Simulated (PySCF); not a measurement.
C6H13GaO.
Atom-mapped SMILES: `[CH3:1][CH2:2][O:3][Ga:4]1[CH2:5][CH2:6][CH2:7][CH2:8]1`

NICS is the negative of the GIAO shielding at a point without a nucleus: at the ring centre (0) and 1 Å above and below it (1); zz is the component along the ring normal. Level: GIAO PBE/pcSseg-1 (PySCF, non-relativistic, gas phase) on the PBE0-D3(BJ)/def2-SVP geometry, one conformer. Spin–orbit coupling is left out although an atom past zinc is present.

Ring bond lengths (Å): Ga4–C5 1.975, C5–C6 1.536, C6–C7 1.543, C7–C8 1.536, C8–Ga4 1.982.

What do the NICS probes read (ppm)?

```json
{"ring": "Ga4–C5–C6–C7–C8", "type": "5-membered ring with Ga; formal bonds all single", "NICS(0)": "-4.0", "NICS(1), two faces": "-3.2 / -3.3", "NICS(1)zz, two faces": "-2.2 / -2.4", "rms pucker (Å)": "0.19", "centre to ring atoms, mean (Å)": "1.43"}
```

What do they say, and how far can they be read as aromaticity?

- Ga4–C5–C6–C7–C8: mean NICS(1)zz -2.3 ppm, near zero. C5, C6, C7, C8 have four or more neighbours; no verdict on aromaticity is drawn.

What field does 7.05 T along the ring normal induce along that normal at the first NICS(1) probe listed for ring Ga4–C5–C6–C7–C8, 1 Å off the ring?

NICSzz × B0 = -2.2 ppm × 7.05 T = -16 μT, against the applied field.

Give the inner angles of the rings.

- Ga4–C5–C6–C7–C8: Ga4 97.0°, C5 99.7°, C6 111.7°, C7 111.8°, C8 99.8°; sum 520.0° against 540° for a flat convex ring.

How shielded are the nuclei of the rings and their hydrogens (means over atoms taken as equivalent)?

```
       atoms                  environment  σ isotropic (ppm)  principal values of the symmetric part, first atom (ppm)
         Ga4  gallium bonded to 2 C and O             1122.2                                     971.5, 1062.6, 1332.5
     C5 (×2)              ring CH2 carbon              167.6                                       154.9, 168.0, 189.1
     C6 (×2)              ring CH2 carbon              149.4                                       139.4, 150.0, 160.9
H on C5 (×4)           methylene hydrogen              30.82                                          26.1, 28.2, 39.3
H on C6 (×4)           methylene hydrogen              29.52                                          25.5, 28.0, 37.2
```

How do the values depend on the level or the medium?

```csv
level,"NICS(0), Ga4–C5–C6–C7–C8","mean NICS(1)zz, Ga4–C5–C6–C7–C8"
"PBE/pcSseg-1, gas",-4.0,-2.3
"PBE0/pcSseg-1, gas",-4.1,-2.2
```

The geometry is the same throughout.

On Arm Neoverse V1, one thread, no GPU (shared host), this took 62 s wall and 0.91 GiB of memory at its peak. This is the whole shielding run at PBE/pcSseg-1, SCF included.
